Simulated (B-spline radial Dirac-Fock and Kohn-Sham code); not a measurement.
## Np 3p1/2: cross section and angular parameters

System: the free neptunium atom, [Rn] 5f4 6d1 7s2; threshold 5366.0 eV (tabulated edge). The computed values come from a radial finite-basis atomic code: Dirac-Hartree-Slater photoionisation with a Latter tail; cross sections with all multipoles, angular parameters from the dipole term and its interference with E2.

The run's input, task.json:

```json
{"items": [{
  "Z": 93,
  "q": 0,
  "cfg": [[1, 0, 2], [2, 0, 2], [2, 1, 6], [3, 0, 2], [3, 1, 6], [3, 2, 10], [4, 0, 2], [4, 1, 6], [4, 2, 10], [4, 3, 14], [5, 0, 2], [5, 1, 6], [5, 2, 10], [5, 3, 4], [6, 0, 2], [6, 1, 6], [6, 2, 1], [7, 0, 2]],
  "A": 237,
  "rrms": 5.7436,
  "do": "xps",
  "hv": [52.6, 54.1, 60, 64.9, 80, 88.7, 122.0, 150, 200, 300, 366.0, 400, 809.0, 863.0, 974.0, 1000, 1640.0, 1820.0, 2000, 2120.0, 2640.0, 4400.0, 5280.0, 6200.0, 6410.0, 8200.0, 11000.0, 12200.0, 12600.0, 14000.0],
  "edges": {"K": 118669.0, "L1": 22427.0, "L2": 21600.0, "L3": 17610.0, "M1": 5739.0, "M2": 5366.0, "M3": 4435.0, "M4": 3849.0, "M5": 3664.0, "N1": 1501.0, "N2": 1328.0, "N3": 1085.0, "N4": 816.0, "N5": 771.0, "N6": 414.0, "N7": 403.0, "O1": 338.0, "O2": 274.0, "O3": 206.0, "O4": 109.0, "O5": 101.0}
}]}
```

Launch: `python xray2_run.py task.json out`

For linearly polarised light dσ/dΩ = σ/(4π) [1 + β P₂(cos θ) + (δ + γ cos²θ) sin θ cos φ], with θ from the polarisation vector and φ the angle between the beam and the projection of the electron momentum on the plane normal to the polarisation.

```csv
hν (eV),σ (kb),β,γ,δ
6200,16.0,1.190,0.662,0.102
6410,?,?,?,?
8200,10.8,1.503,0.124,0.005
11000,6.59,1.581,0.041,-0.003
12200,5.44,1.588,0.108,-0.002
12600,5.12,1.588,0.136,-0.001
14000,4.17,1.587,0.251,0.002
```

**Question.** Give the values at 6410 eV.

**Answer.** σ = 15.3 kb, β = 1.260, γ = 0.593, δ = 0.075.
